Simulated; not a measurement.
Ideal-gas functions of `[NH2][Al]1[CH2][O]1` at 500 K and 1 bar, from a frequency run at PBE0-D4/def2-TZVP.

Molar mass 73.03 g/mol, point group Cs (symmetry number 1), electronic degeneracy 1, moments of inertia 20.487, 132.061, 149.296 u Å². Harmonic wavenumbers (cm⁻¹, unscaled): 171, 182, 284, 349, 566, 661, 671, 723, 836, 1037, 1103, 1121, 1467, 1561, 3070, 3135, 3615, 3706.

Use S(trans) = R[1.5 ln M + 2.5 ln T − 1.1517]; rotational temperatures θ = 24.2544 K / I; S(rot) = R[ln(√π/σ · √(T³/θAθBθC)) + 1.5]; for each mode x = 1.438777 ν̃/T, S = R[x/(eˣ − 1) − ln(1 − e⁻ˣ)] and H = RT x/(eˣ − 1); 1 cm⁻¹ = 0.0119627 kJ/mol; R = 8.31446 J/(mol·K).

**Question.** By hand: the entropy, in J/(mol·K).

**Answer.** Translation 173.1. Rotation: θ = 1.1839, 0.1837, 0.1625 K, giving 108.6. Vibration, mode by mode: 14.29, 13.79, 10.22, 8.62, 5.12, 4.12, 4.03, 3.58, 2.77, 1.75, 1.51, 1.45, 0.65, 0.52, 0.01, 0.01, 0.00, 0.00, in all 72.4. Electronic 0.0. Sum 354.1 J/(mol·K).

**Question.** By hand: H − E and G − E in kJ/mol, counted from the electronic energy.

**Answer.** Zero-point energy ½ × 24258 × 0.0119627 = 145.1; thermal vibration 20.4; translation, rotation and pV give 4 RT = 16.6. H − E = 182.1 kJ/mol, and G − E = 182.1 − 500 × 354.1/1000 = 5.0 kJ/mol.

Vibration gives 20 % of the entropy. The sum counts one conformer and one mirror image; others add a mixing term.

Wall-clock times of runs on this molecule (8 atoms): PBE0-D4/def2-TZVP relaxation, 30 s; PBE0-D4/def2-TZVP vibrational analysis, 96 s. They ran on 2 threads of Arm Neoverse V1. The hosts were shared, so the times are rough. The program was a development build.
